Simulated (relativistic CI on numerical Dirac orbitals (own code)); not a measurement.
# One change at a time: Rg⁷⁹⁺

Base calculation: Dirac-Coulomb-Breit CI, separate exchange-only KLI orbitals for each configuration, a model potential for QED, unscaled Slater integrals.

Configurations in the expansion (outside the closed core [Ar] 3d10): 4s²4p², 4s²4p4d, 4s4p³, 4s²4d², 4s²4p4f, 4p⁴, 4s4p²4d, 4s²4f², 4s4p²4f, 4s²4d4f, 4p²4d², 4s4p4d², 4p²4f², 4p³4d, 4s4p4d4f, 4p³4f, 4s²4d5s, 4s4p4f², 4s²4p5s, 4s²4f5s, 4p²4d4f, 4s²4p5p, 4s4p4d5s, 4p³5s, 4s²4p5d, 4s4p²5s, 4s4p4f5s, 4s²4p5f, 4s²4p5g, 4s²5s², 4p²4d5s, 4s4p²5p, 4p²4f5s, 4s²4p6s, 4s4p²5d, 4s4p²5f. Levels of other configurations are missing.

Variants: (1) valence Slater integrals scaled by 0.9. Shifts of the energy above 4s²4p² ³P0, in eV, for the lowest level and the first level of each name with at least 55 % of one term (blank where a level changes its place among those of its configuration and J or its character, or is not in the variant):

| Level | Base | Δ(1) |
| --- | --- | --- |
| 4s²4p² ³P0 | 0.00 | 0.00 |
| 4s²4p² ³P1 | 897.71 | +1.00 |
| 4s²4p² ¹D2 | 904.59 | +0.33 |
| 4s²4p4d ³F°2 | 1188.23 | +2.09 |
| 4s²4p4f ³G3 | 1674.90 | +1.09 |
| 4s²4p² ³P2 | 1809.04 | +1.01 |
| 4s²4p² ¹S0 | 1824.93 | -0.44 |
| 4s4p³ ³D°3 | 2010.29 | +1.92 |
| 4s4p³ ³P°0 | 2018.66 | +1.44 |
| 4s4p³ ¹D°2 | 2035.66 | -0.02 |
| 4s²4p4d ³P°0 | 2120.07 | -0.40 |
| 4p⁴ ³P2 | 2242.16 | +2.65 |
| 4s²4p4d ³F°4 | 2259.81 | +2.27 |
| 4s4p²4d ⁵D0 | 2279.34 | +3.75 |

At this charge energies of transitions that change n are usually good to better than 1 %, and those within a shell (Δn = 0) to a few per cent.

Ionisation energy from the two ground configurations alone: base 7438.45 eV.

LS names give the leading component of a level, which can be under half, so a name can repeat, a term be missing and a line seem to break the LS rules.

Two timed runs behind this took 2.2 s of wall time each, on one thread (processor not recorded).
